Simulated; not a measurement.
Geometry (Å), basis def2-TZVP:
```xyz
2

Be     0.00000     0.00000    -1.47035
Cl     0.00000     0.00000     0.34596
```

Output of a run of the program:

```
WARN dft: RAYON_NUM_THREADS=1 ignored (pool sized by the plan → 1); use --threads N
Functional definition: HF
these checks for a lower state are left out or cut short: cluster_reference
integrals: 0.01 GiB planned
415 factors; integrals over basis functions are off by at most 4.6e-4 eV
mean field: 0.09 GiB planned
mean field evaluation 1: about -12901.8405 eV, gradient 9.3e0 eV
mean field evaluation 2: about -12901.8423 eV, gradient 9.3e0 eV
mean field evaluation 4: about -12903.0127 eV, gradient 1.8e0 eV
mean field evaluation 8: about -12903.0923 eV, gradient 1.3e-3 eV
mean field -12903.09232996 eV, -474.1798970960 hartree, gradient 2.8e-6 eV, S^2 0.751607; 0 other end points of the search recorded, 0 dependent functions left out
6 core orbitals not correlated
reference -12903.09232996 eV, -474.1798970960 hartree; 5, 4 occupied and 45, 46 virtual orbitals, 415 factors
densities: 0.08 GiB planned
second order -5.55226940 eV of doubles, -0.00000000 eV of singles
the calculation of the forces begins
relax step   1: F+E_penalty+E_count = -12908.64459937 eV  Δ(F+E_penalty+E_count) = +0.000e0 eV  max|allowed force component| = 1.506e-1 eV/Å  Δτ_max = 0.0000 Å  (33 SCF iters, accepted)
these checks for a lower state are left out or cut short: starts, cluster_reference, orbital_swaps, neighbouring_geometries, increment
integrals: 0.01 GiB planned
415 factors; integrals over basis functions are off by at most 4.6e-4 eV
mean field: 0.09 GiB planned
mean field evaluation 16: about -12903.0925 eV, gradient 8.2e-2 eV
mean field -12903.09257582 eV, -474.1799061310 hartree, gradient 1.3e-6 eV, S^2 0.751600; 0 other end points of the search recorded, 0 dependent functions left out
6 core orbitals not correlated
reference -12903.09257582 eV, -474.1799061310 hartree; 5, 4 occupied and 45, 46 virtual orbitals, 415 factors
densities: 0.08 GiB planned
second order -5.55245090 eV of doubles, -0.00000000 eV of singles
the calculation of the forces begins
relax step   2: F+E_penalty+E_count = -12908.64502672 eV  Δ(F+E_penalty+E_count) = -4.274e-4 eV  max|allowed force component| = 8.314e-2 eV/Å  Δτ_max = 0.0018 Å  (26 SCF iters, accepted)
these checks for a lower state are left out or cut short: starts, cluster_reference, orbital_swaps, neighbouring_geometries, increment
integrals: 0.01 GiB planned
415 factors; integrals over basis functions are off by at most 4.6e-4 eV
mean field: 0.09 GiB planned
mean field -12903.09253669 eV, -474.1799046929 hartree, gradient 2.0e-6 eV, S^2 0.751592; 0 other end points of the search recorded, 0 dependent functions left out
6 core orbitals not correlated
reference -12903.09253669 eV, -474.1799046929 hartree; 5, 4 occupied and 45, 46 virtual orbitals, 415 factors
densities: 0.08 GiB planned
second order -5.55268036 eV of doubles, -0.00000000 eV of singles
the calculation of the forces begins
mean field evaluation 32: about -12903.0925 eV, gradient 2.0e-6 eV
relax step   3: F+E_penalty+E_count = -12908.64521704 eV  Δ(F+E_penalty+E_count) = -1.903e-4 eV  max|allowed force component| = 9.404e-4 eV/Å  Δτ_max = 0.0023 Å  (26 SCF iters, accepted)
these checks for a lower state are left out or cut short: cluster_reference
integrals: 0.01 GiB planned
415 factors; integrals over basis functions are off by at most 4.6e-4 eV
mean field: 0.09 GiB planned
mean field -12903.09253669 eV, -474.1799046929 hartree, gradient 2.0e-6 eV, S^2 0.751592; 1 other end points of the search recorded, 0 dependent functions left out
6 core orbitals not correlated
reference -12903.09253669 eV, -474.1799046929 hartree; 5, 4 occupied and 45, 46 virtual orbitals, 415 factors
densities: 0.08 GiB planned
second order -5.55268036 eV of doubles, -0.00000000 eV of singles
the calculation of the forces begins
Total energy: -12908.64521704 eV, -474.3839619323 hartree
Atom 0 at    -0.000000     0.000000    -1.474449 Å, force     0.000000    -0.000000    -0.000940 eV/Å
Atom 1 at     0.000000    -0.000000     0.350065 Å, force    -0.000000     0.000000     0.000940 eV/Å
Dipole moment:    -0.000000    -0.000000    -0.193457 e Å
Checks for a lower state left out: cluster_reference
```

Question: Write an input that produces this run.

Answer: Several could match; the one computed here: 
Input:
```yaml
crystal:
  periodic: [false, false, false]
  atoms:
    - {symbol: Be, position_ang: [-0.00000000, -0.00000000, -1.47034744]}
    - {symbol: Cl, position_ang: [0.00000000, 0.00000000, 0.34596410]}
basis:
  gaussian:
    orbitals: def2-TZVP
magnetization: {spin_polarized: true, initial_magnetization: 1}
correlation: {method: mp2, electrons: outside_noble_gas}
relax: {f_tol: 0.003, max_steps: 100}
```
